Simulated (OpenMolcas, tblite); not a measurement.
## A ladder of methods for CH6FNSi (SMILES CN[SiH2]F)

CH6FNSi: 10 atoms, total charge 0, spin state singlet. As SMILES, `CN[SiH2]F`. The shape is that of a PBE0-D4/def2-TZVP optimisation. This is one conformer, not always the lowest.

Each level gives the HOMO–LUMO gap (eV). The values are calculated.

```csv
level,kind,program,value (eV),CPU time
IPEA1-xTB,semi-empirical,tblite,5.68,-
HF/cc-pVDZ,Hartree–Fock,OpenMolcas,15.25,12 s
SVWN5/cc-pVDZ,LDA,OpenMolcas,6.08,46 s
revPBE/cc-pVDZ,GGA,OpenMolcas,6.25,61 s
M06-L/cc-pVDZ,meta-GGA,OpenMolcas,7.20,80 s
M06-2X/cc-pVDZ,hybrid meta-GGA,OpenMolcas,10.68,99 s
B2PLYP/cc-pVDZ,double hybrid,OpenMolcas,10.96,45 s
```

The values span 5.68 to 15.25 eV. Orbital gaps aren't excitation energies, and those of double hybrids come from the SCF part alone; they tend to grow with the share of exact exchange. CPU times are rough (shared hosts, several kinds of processor): they show what a rung costs within a factor of a few.

Hardware for the timed runs behind this: one thread of Intel Xeon Platinum 8259CL (Skylake/Cascade Lake). The machines were shared with other jobs.
